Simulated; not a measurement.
The same path of Cl3FTi + H2 (7 atoms, charge 0, multiplicity 1) was run twice with different band settings. Lost on the way: H6–H7. Made: Ti1–H6, F2–H7.

The calculation used an electronic-structure code, RKS PBE0-D4/def2-SVP.

Relaxed end points:

```xyz
7
Properties=species:S:1:pos:R:3
Ti 0.370 0.000 -0.165
F 0.377 0.000 1.553
Cl 2.410 0.000 -0.867
Cl -0.639 1.768 -0.886
Cl -0.639 -1.768 -0.886
H -2.858 0.000 1.389
H -2.316 0.000 1.923
```

```xyz
7
Properties=species:S:1:pos:R:3
Ti -0.346 0.000 -0.177
F -0.079 0.000 2.049
Cl 1.842 0.000 -0.035
Cl -0.931 1.759 -1.255
Cl -0.931 -1.759 -1.255
H -1.807 0.000 0.782
H -1.043 0.000 1.952
```

Common settings: climbing image yes; spring 5.0 eV/Å²; optimiser quadratic models (default); start path through a guess of the saddle point; force threshold 0.05 eV/Å; iteration limit 60; end points relaxed.

| run | movable images |
| --- | --- |
| 1 | 5 |
| 2 | 1 |

What does each run give, and how far can it be trusted?

Run 1: converged after 11 iterations, highest image 1.892 eV above the first end. A vibrational analysis at the climbing image gives 2 clearly imaginary modes (239i, 67i cm⁻¹): a point of higher order. A lower path may pass nearby, or the ends, which weren't checked, may share the extra mode.
Run 2: converged after 18 iterations, highest image 1.892 eV above the first end. Neighbouring images differ by up to 1.9 eV, so the band resolves the path poorly. Another band between the same ends (5 images) ends at a top of the same energy, where a vibrational analysis finds 2 clearly imaginary modes. So few images can step over the top or miss a turn of the path.
The orbitals stay closed-shell, which can raise the energy where a bond breaks towards radicals; this wasn't checked here.

Wall time of the runs: PBE0-D4/def2-SVP relaxation (2 runs, 7 atoms), 13 to 29 s each; PBE0-D4/def2-SVP vibrational analysis, 41 s; PBE0-D4/def2-SVP path search (2 runs, 7 atoms), 51 s to 2.4 min each. They ran on 4 threads of Arm Neoverse V1. Launch command: `dft run input.yaml --threads 4 --pin off --max-ram 5120MiB --backend cpu --events-out ev --progress --plain --runs-dir out`. Each time covers all that its run computed. The hosts were shared with other jobs. The program was a development build.
